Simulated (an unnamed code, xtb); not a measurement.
GFN2-xTB against B3LYP (VWN5)-D3(BJ) for H6S2Si2 (SMILES [SiH3][SiH](S)S), multiplicity 1. Each level is taken at its own relaxed geometries (xtb for GFN2-xTB; the unnamed code for the rest; where no basis is named, def2-TZVP; DFT functionals carry a dispersion term only where D3 is named).

The structure compared is the lowest at B3LYP (VWN5)-D3(BJ) among those that both levels reach and that pass the checks made (modes over 15 cm⁻¹, clear bonding, no singlet with degenerate open orbitals and, where defined, T1 under 0.022 for singlets or 0.03 for open shells and <S²> within 0.1 of the pure value). Its geometry at B3LYP (VWN5)-D3(BJ):

```xyz
10

Si    -1.4121    -0.7065    -0.6212
Si     0.3673     0.6825     0.0041
S      0.3024     0.7989     2.1517
S      2.2383    -0.0596    -0.7609
H     -1.1059    -2.0891    -0.1807
H     -1.5471    -0.6821    -2.0968
H     -2.6850    -0.2676     0.0002
H      0.2863     2.0281    -0.6094
H      1.4098     1.5537     2.2711
H      2.1462    -1.2585    -0.1583
```
Charge 0, spin multiplicity 1.

| quantity | GFN2-xTB | B3LYP (VWN5)-D3(BJ) | GFN2-xTB − B3LYP (VWN5)-D3(BJ) |
|---|---|---|---|
| [SiH3][SiH](S)S (Cs) above [SiH3][SiH](S)S (C1) [another conformation, H–S–Si–Si torsions 48° against 58/177°] (kcal/mol) | 1.2 | 0.3 | +0.8 |
| mean Si–H bond (Å) | 1.461 | 1.482 | -0.021 |
| mean Si–Si bond (Å) | 2.319 | 2.342 | -0.023 |
| mean S–H bond (Å) | 1.324 | 1.345 | -0.021 |
| mean S–Si bond (Å) | 2.172 | 2.152 | +0.020 |
| highest mode (cm⁻¹) | 2467 | 2667 | -200 |
| harmonic zero-point energy (kcal/mol) | 31.40 | 33.39 | -1.99 |

Energy differences are electronic, without zero-point terms. The ab initio and DFT runs are restricted. Only some starts were tried; other isomers or loose complexes may lie lower. Modes are matched by rank, not by symmetry. 

B3LYP (VWN5)-D3(BJ) is itself an approximate functional, so these are differences between two approximations. Differences are taken before rounding.
Bonds are judged by distance (1.2 times the sum of covalent radii, 1.32 for bridging hydrogen, 1.5 where pieces are held stiffly; atoms across a flat four-ring of two O, N, S or halogen bridges, and doubly bridged s-block atoms, are not joined).
